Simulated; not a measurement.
Trial structure: CH4Cl2Si (intended: SMILES [SiH3]C(Cl)Cl), H7 moved onto C2.

```xyz
8

Si    -1.1838    -0.1082    -0.2191
C      0.6501     0.2160    -0.3489
Cl     1.5336    -0.9731     0.6342
Cl     1.0059     1.8548     0.2417
H     -1.6054     0.0080     1.1849
H     -1.4770    -1.4632    -0.7090
H      0.1104     0.3377     0.6249
H      0.9663     0.1280    -1.4086
```
Charge 0, spin multiplicity 1.

Method: PBE/def2-TZVP, restricted.

After 17 energy evaluations the energy has fallen by 70.9 kcal/mol and it ends as a complex of CH2Cl2 + H2Si (closest contact H5···H7 2.1 Å), SMILES ClCCl.[SiH2]. Against the start: No longer counted as bonds: Si1–C2 (1.87 → 2.95 Å), Si1–H7 (1.61 → 2.16 Å). The end point (C1): minimum of the loosely bound pieces.

Final geometry:
```xyz
8

Si    -1.9332    -0.0255    -0.4856
C      0.9805     0.2628    -0.1218
Cl     2.1556    -0.9339     0.4631
Cl     1.4121     1.9366     0.2713
H     -1.9853     0.0764     1.0512
H     -1.5648    -1.5163    -0.3873
H      0.0315     0.0328     0.4165
H      0.9037     0.1671    -1.2074
```

Another start of this set ends 51.8 kcal/mol lower at this level (the intended structure, SMILES [SiH3]C(Cl)Cl; Cs). Distances between the pieces and their soft modes are only loosely converged. Bonds are judged by distance (1.2 times the sum of covalent radii, 1.32 for bridging hydrogen, 1.5 where pieces are held stiffly; atoms across a flat four-ring of two O, N, S or halogen bridges, and doubly bridged s-block atoms, are not joined).
